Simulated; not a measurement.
Q: No XXXI, configuration [Xe] 4f14 5d4 (the NIST ground configuration). Method: scalar-relativistic Kohn-Sham, r2SCAN, spin-polarised, spherical densities, finite nucleus; open shells are filled with parallel spins first (spin-orbit coupling, left out, can overturn this in heavy ions); meta-GGA in the generalised Kohn-Sham scheme; Fermi nuclear charge, rms radius 5.9 fm (estimated from 0.836 A^(1/3) + 0.57 fm); computed with a radial shooting solver on a logarithmic mesh with Libxc functionals. Some entries of the table are withheld. Estimate them.

| orbital | occ. | eigenvalue (eV) | <r> (bohr) | r(max) (bohr) |
|---|---|---|---|---|
| 1s down | 1 | -150977.4 | 0.01161 | 0.006631 |
| 1s up | 1 | -150977.4 | 0.01161 | 0.006631 |
| 2s up | 1 | -30166.55 | 0.04868 | 0.04083 |
| 2s down | 1 | -30164.31 | 0.04868 | 0.04083 |
| 2p up | 3 | -24190.36 | 0.04691 | 0.03612 |
| 2p down | 3 | -24188.39 | 0.04691 | 0.03612 |
| 3s up | 1 | -8517.112 | 0.1259 | 0.1165 |
| 3s down | 1 | -8516.609 | 0.1259 | 0.1165 |
| 3p up | 3 | -6890.580 | 0.1327 | 0.1220 |
| 3p down | 3 | -6889.946 | 0.1327 | 0.1220 |
| 3d up | 5 | -5700.008 | 0.1215 | 0.1004 |
| 3d down | 5 | -5698.527 | 0.1215 | 0.1004 |
| 4s up | 1 | -2915.953 | 0.2689 | 0.2576 |
| 4s down | 1 | -2914.238 | 0.2690 | 0.2577 |
| 4p up | 3 | -2381.893 | 0.2935 | 0.2801 |
| 4p down | 3 | -2380.579 | 0.2936 | 0.2802 |
| 4d up | 5 | -1923.508 | 0.3021 | 0.2820 |
| 4d down | 5 | -1921.730 | 0.3021 | 0.2822 |
| 4f up | 7 | -1470.204 | 0.2890 | 0.2398 |
| 4f down | 7 | -1468.196 | 0.2887 | 0.2398 |
| 5s up | 1 | -1277.758 | 0.5237 | 0.5134 |
| 5s down | 1 | -1269.712 | 0.5221 | 0.5119 |
| 5p up | 3 | -1089.923 | 0.5773 | 0.5673 |
| 5p down | 3 | -1080.318 | 0.5759 | 0.5658 |
| 5d up | 4 | -910.8381 | 0.6233 | 0.6106 |
| 5d down | 0 | -900.4244 | 0.6219 | 0.6087 |
| 6s up | 0 | (1) | 0.8873 | 0.9080 |
| 6s down | 0 | (2) | 0.8899 | 0.9067 |
| 6p up | 0 | -623.0475 | (3) | 1.003 |
| 6p down | 0 | -613.9207 | (4) | 1.007 |

A: 
(1) 6s up eigenvalue (eV): -707.3127
(2) 6s down eigenvalue (eV): -697.8480
(3) 6p up <r> (bohr): 0.9748
(4) 6p down <r> (bohr): 0.9815

Run time: the calculation behind this took 0.27 s of wall time on one thread (processor not recorded).
